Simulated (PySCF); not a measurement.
This PySCF input asks for the NMR shieldings of SMILES [BH3-]SC(=C)C(C)C, [C5H12BS]-; the geometry comes from GFN2-xTB.

```python
import basis_set_exchange as bse
import numpy as np
from pyscf import gto, dft
from pyscf.prop import nmr

atoms = """
B     3.096345    0.111750    0.157796
S     1.345766   -0.761130    0.225998
C     0.142607    0.471846   -0.075420
C     0.427495    1.749648   -0.328451
C    -1.296075   -0.004290   -0.046877
C    -1.636300   -0.632707    1.303045
C    -1.542810   -1.004984   -1.174926
H     3.868992   -0.777578    0.408200
H     3.253967    0.544133   -0.956511
H     3.111547    0.970084    1.003612
H    -0.354469    2.475175   -0.511700
H     1.439461    2.107570   -0.359783
H    -1.946355    0.868594   -0.202108
H    -1.494350    0.092123    2.102164
H    -0.970059   -1.472445    1.478942
H    -2.670855   -0.978614    1.322097
H    -2.572687   -1.364447   -1.160156
H    -0.864754   -1.845219   -1.053830
H    -1.347270   -0.540260   -2.139553
"""
names = dict.fromkeys(["B", "S", "C", "H"], "pcSseg-1")
basis = {el: gto.basis.parse(bse.get_basis(n, elements=[el], fmt="nwchem")) for el, n in names.items()}
mol = gto.M(atom=atoms, basis=basis, charge=-1, verbose=0)
mf = dft.RKS(mol, xc="PBE0")
mf.grids.level = 2
mf.grids.alignment = dft.numint.BLKSIZE   # the property module wants whole blocks of grid points
mf.conv_tol = 1e-9
mf.kernel()

calc = nmr.RKS(mf)   # GIAO
C = mf.mo_coeff
Co = C[:, mf.mo_occ > 0]
resp = mf.gen_response(singlet=True, hermi=2)
def vind(x):   # induced exchange potential for any number of trial vectors
    d = np.einsum("pi,xij,qj->xpq", C, 2 * x.reshape(-1, C.shape[1], Co.shape[1]), Co, optimize=True)
    return np.einsum("xpq,pi,qj->xij", resp(d - d.transpose(0, 2, 1)), C, Co, optimize=True).ravel()
mo1, _ = nmr.rhf.solve_mo1(calc, with_cphf=vind)
sigma = calc.kernel(mo1)
for i, s in enumerate(sigma):   # ppm
    print("%2d %-2s %9.2f" % (i, mol.atom_pure_symbol(i), np.trace(s) / 3))
```

Problem. Give the expected output.

Solution. 
```
 0 B     135.04
 1 S     561.78
 2 C      11.64
 3 C      87.45
 4 C     141.46
 5 C     160.50
 6 C     159.74
 7 H      30.16
 8 H      30.14
 9 H      30.16
10 H      26.84
11 H      27.13
12 H      29.46
13 H      30.88
14 H      29.44
15 H      31.36
16 H      31.33
17 H      29.50
18 H      30.86
```

These numbers come from an equivalent density-fitted implementation of the same equations, which agrees with the script to about 0.01 ppm for H and up to a few tenths of a ppm for heavy atoms, so last digits may differ.

Size and cost of the density-fitted run: 186 basis functions, 47 s wall time on 1 thread of an Intel Xeon, shared host; peak memory 0.84 GiB.
